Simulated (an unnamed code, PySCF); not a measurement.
Gas-phase reaction (SMILES): C[Si](C)(N)N + N (NH3) -> C[Si](N)(N)N + C (CH4); ammonia cleaves one Si-C bond, a model of a ligand-exchange step.

Each molecule is optimised on its own at B3LYP-D3(BJ)/def2-TZVP (unnamed code), one conformer each, not searched for the lowest. Correlated levels leave the core frozen unless marked. Spin-orbit coupling is left out. No relativistic terms. Basis-set limits of correlation are two-point, X^-3; Hartree-Fock from the larger set. [CCSD(T)-MP2]/basis is that difference in the basis named. Thermal terms are rigid-rotor harmonic-oscillator values from B3LYP-D3(BJ) frequencies (unnamed code or PySCF) at 298.15 K and 1 atm. 1 Eh = 627.5095 kcal/mol.

```json
[
 {"species": "C[Si](C)(N)N", "E, RI-MP2/CBS(cc-pV(T+d)Z,cc-pV(Q+d)Z)+[CCSD(T)-MP2]/cc-pV(T+d)Z (unnamed code) (Eh)": "-480.70558", "E, B3LYP-D3(BJ)/def2-TZVPD (unnamed code + dftd3) (Eh)": "-481.46262", "H - E (Eh)": "0.13573"},
 {"species": "N (NH3)", "E, RI-MP2/CBS(cc-pV(T+d)Z,cc-pV(Q+d)Z)+[CCSD(T)-MP2]/cc-pV(T+d)Z (unnamed code) (Eh)": "-56.50668", "E, B3LYP-D3(BJ)/def2-TZVPD (unnamed code + dftd3) (Eh)": "-56.58902", "H - E (Eh)": "0.03799"},
 {"species": "C[Si](N)(N)N", "E, RI-MP2/CBS(cc-pV(T+d)Z,cc-pV(Q+d)Z)+[CCSD(T)-MP2]/cc-pV(T+d)Z (unnamed code) (Eh)": "-496.77836", "E, B3LYP-D3(BJ)/def2-TZVPD (unnamed code + dftd3) (Eh)": "-497.53898", "H - E (Eh)": "0.12547"},
 {"species": "C (CH4)", "E, RI-MP2/CBS(cc-pV(T+d)Z,cc-pV(Q+d)Z)+[CCSD(T)-MP2]/cc-pV(T+d)Z (unnamed code) (Eh)": "-40.46125", "E, B3LYP-D3(BJ)/def2-TZVPD (unnamed code + dftd3) (Eh)": "-40.53958", "H - E (Eh)": "0.04840"}
]
```

Work out ΔE and ΔH at 298.15 K at the first level, then ΔH at the second.


1. ΔE = [(-496.77836) + (-40.46125)] - [(-480.70558) + (-56.50668)] = -0.02735 Eh = -17.2 kcal/mol at RI-MP2/CBS(cc-pV(T+d)Z,cc-pV(Q+d)Z)+[CCSD(T)-MP2]/cc-pV(T+d)Z.
2. The terms H - E add up to 0.00015 Eh, so ΔH = (-0.02735 + (0.00015))×627.5095 = -17.1 kcal/mol.
3. At B3LYP-D3(BJ)/def2-TZVPD the same steps give ΔE = -16.9 and ΔH = -16.8 kcal/mol, a shift of +0.3 from the first level.
4. These values are not checked against measurement here, since the tables used lack a sound gas-phase enthalpy of formation for at least one species.
